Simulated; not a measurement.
Reactions of `[CH3][GeH]([CH3])[C]#N`.

Computed with an electronic-structure code on PBE0-D4/def2-TZVP structures; ΔE is electronic, products minus reactants. CBS: MP2 limit from def2 TZ/QZ plus the TZ coupled-cluster correction, frozen cores. This one scheme is used for every species. Functionals use def2-TZVPP. def2 core potentials past Kr. For Ge, Se, Sn, Ti outer-core shells are correlated without core-valence functions, which leaves a few kJ/mol of doubt a bond. Scalar relativity is left out up to krypton. One conformer a species, not always the lowest.

```json
{"reaction": "`[CH3][GeH]([CH3])[C]#N` + `[OH][Ti]([SH])([Cl])[Cl]` → `C[O][Ti]([SH])([Cl])[Cl]` + `[CH3][GeH2][C]#N`", "B2PLYP (kJ/mol)": "61", "CCSD(T)/CBS(def2) (kJ/mol)": "68"}
{"reaction": "`[CH3][GeH]([CH3])[C]#N` + `O[SiH](F)O[SiH2]F` → `CO[SiH](F)O[SiH2]F` + `[CH3][GeH2][C]#N`", "B2PLYP (kJ/mol)": "91", "CCSD(T)/CBS(def2) (kJ/mol)": "96"}
{"reaction": "`[CH3][GeH]([CH3])[C]#N` + `CO[SiH](F)OC` → `CO[Si](F)(C#N)OC` + `[CH3][GeH2][CH3]`", "B2PLYP (kJ/mol)": "-2", "CCSD(T)/CBS(def2) (kJ/mol)": "-3"}
{"reaction": "`[CH3][GeH]([CH3])[C]#N` + `C[SiH2]C(Cl)Cl` → `[CH3][Ge]([CH3])([CH3])[C]#N` + `[SiH3]C(Cl)Cl`", "B2PLYP (kJ/mol)": "10", "CCSD(T)/CBS(def2) (kJ/mol)": "10"}
{"reaction": "`[CH3][GeH]([CH3])[C]#N` + `C#[C][SnH2][F]` → `[CH3][GeH2][C]#N` + `C#[C][SnH]([CH3])[F]`", "B2PLYP (kJ/mol)": "-1", "CCSD(T)/CBS(def2) (kJ/mol)": "-5"}
{"reaction": "`[CH3][GeH]([CH3])[C]#N` + `FC([SiH3])S` → `CSC(F)[SiH3]` + `[CH3][GeH2][C]#N`", "B2PLYP (kJ/mol)": "40", "CCSD(T)/CBS(def2) (kJ/mol)": "41"}
{"reaction": "`[CH3][GeH]([CH3])[C]#N` + `CCCC` → `[CH3][GeH]([CH3])[CH3]` + `CCCC#N`", "B2PLYP (kJ/mol)": "12", "CCSD(T)/CBS(def2) (kJ/mol)": "13"}
{"reaction": "`[CH3][GeH]([CH3])[C]#N` + `[SiH3]C[SeH]` → `[CH3][GeH]([CH3])[SiH3]` + `N#CC[SeH]`", "B2PLYP (kJ/mol)": "43", "CCSD(T)/CBS(def2) (kJ/mol)": "47"}
{"reaction": "`[CH3][GeH]([CH3])[C]#N` + `OCO` → `[CH3][GeH2][CH3]` + `N#COCO`", "B2PLYP (kJ/mol)": "120", "CCSD(T)/CBS(def2) (kJ/mol)": "132"}
{"reaction": "`[CH3][GeH]([CH3])[C]#N` + `O[SiH2][SeH]` → `CO[SiH2][SeH]` + `[CH3][GeH2][C]#N`", "B2PLYP (kJ/mol)": "93", "CCSD(T)/CBS(def2) (kJ/mol)": "98"}
```

Largest T1 diagnostic: 0.026, for `[OH][Ti]([SH])([Cl])[Cl]`, so its coupled-cluster energy is less sure.

Wall-clock times of runs on species here (7 to 15 atoms): PBE0-D4/def2-TZVPP single point (26 runs), 1 to 24 s each on 2 to 4 threads, plus one NVIDIA H100 GPU for 5 of the runs; PBE0-D4/def2-TZVP relaxation (26 runs), 6 s to 2.5 min each on 2 to 4 threads, plus one NVIDIA H100 GPU for 6 of the runs; CCSD(T)/def2-TZVPP single point (26 runs), 4.4 s to 5.4 min each on 2 to 4 threads, plus one NVIDIA H100 GPU for 8 of the runs; PBE0-D4/def2-TZVP vibrational analysis (18 runs), 85 s to 6 min each on 2 to 4 threads, plus one NVIDIA H100 GPU for one of the runs. They ran on various AMD EPYC, Arm Neoverse and Intel Xeon processors (where recorded). Some hosts and some GPUs were shared, so the times are rough. The program was a development build.
